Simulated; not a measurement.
The americium ion Am+, 94 electrons, occupied as [Rn] 5f(up 4.5, down 2.5) 7s(up 0.5, down 0.5) (fractional occupations, a model configuration). Calculated with a radial shooting solver on a logarithmic mesh with Libxc functionals: scalar-relativistic Kohn-Sham, BLYP, spin-polarised, spherical densities, finite nucleus; Fermi nuclear charge, rms radius 5.9048 fm.

Unscreened Slater integrals over Kohn-Sham orbitals (eV). They are taken over the spin-up orbitals.

integral     value
F0(5f,5f)   18.779
F2(5f,5f)   9.0921
F4(5f,5f)   5.8604
F6(5f,5f)   4.2758
F0(5f,7s)   8.3181
G3(5f,7s)  0.57476
F0(5f,6p)   15.591
F2(5f,6p)   7.0099
G2(5f,6p)   4.9336
G4(5f,6p)   3.5672
F0(7s,7s)   6.6237
F0(7s,6p)   8.1065
G1(7s,6p)  0.83420
F0(6p,6p)   14.109
F2(6p,6p)   7.6821

Derived for the open shells (J is the average intra-shell exchange parameter used in DFT+U). 5f: F4/F2 = 0.645, F6/F2 = 0.470, J = (286 F2 + 195 F4 + 250 F6)/6435 = 0.7478 eV.

Cost: the calculation behind this needed 0.35 s of wall time on one thread (processor not recorded).
